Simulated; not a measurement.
Input:

Input:
```yaml
crystal:
  periodic: [false, false, false]
  atoms:
    - {symbol: B, position_ang: [-0.00276871, -0.00064845, 0.90671966]}
    - {symbol: H, position_ang: [1.16031926, 0.00200276, 1.41042327]}
    - {symbol: H, position_ang: [-0.58921149, 1.00608022, 1.40579906]}
    - {symbol: H, position_ang: [-0.58399556, -1.01110136, 1.40437239]}
    - {symbol: B, position_ang: [0.00276871, 0.00064845, -0.90671966]}
    - {symbol: H, position_ang: [0.58399556, 1.01110136, -1.40437239]}
    - {symbol: H, position_ang: [-1.16031926, -0.00200276, -1.41042327]}
    - {symbol: H, position_ang: [0.58921149, -1.00608022, -1.40579906]}
basis:
  gaussian:
    orbitals: def2-TZVP
total_charge: -2
magnetization: {spin_polarized: false}
correlation: {method: mp2, electrons: outside_noble_gas}
relax: {f_tol: 0.003, max_steps: 100}
```

Which total energy does the run end on?

-52.91714 Eh (MP2/def2-TZVP). The basis has 98 functions.

The isolated B2H6 dianion may be unbound against electron loss, with its extra charge held in place only by the finite basis. It need not be the lowest isomer of its formula.
